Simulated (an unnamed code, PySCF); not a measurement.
Two rigid molecules brought together: C2H6Mg ··· CO (SMILES [CH3][Mg][CH3] and [C-]#[O+]). Monomers: optimised at B3LYP-D3(BJ) (def2-TZVP), held rigid. Orientation: lowest of the rigid-body minima from ten starts at GFN2-xTB (searched outside a hard wall at short contacts). The monomers approach along the line of their centres of mass (distance R); nothing else relaxes. The shortest distances reach bonding range, where SAPT0 and rigid monomers are unreliable. The table gives interaction energies.

```
R / Å      A      B      C
-----  -----  -----  -----
2.32   23.37  19.01  13.75
2.50   13.30   9.86   5.85
2.72    6.53   4.06   1.16
2.89    3.61   1.75  -0.53
3.21    0.87  -0.16  -1.67
3.48   -0.08  -0.64  -1.78
3.99   -0.56  -0.67  -1.44
4.73   -0.43  -0.37  -0.84
5.66   -0.15  -0.15  -0.31
6.98    0.00  -0.05  -0.03
```

Energies in kcal/mol.

Problem. Match the curves with the methods MP2 on RHF/aug-cc-pVDZ, frozen core, counterpoise-corrected (unnamed code); PySCF 2.14.0 with restricted Hartree-Fock/6-31G*, spherical d, no counterpoise correction; restricted B3LYP/6-31G*, spherical d, no counterpoise correction run with PySCF 2.14.0.

Solution. A is RHF/6-31G*; B is MP2/aug-cc-pVDZ; C is RKS-B3LYP/6-31G*.
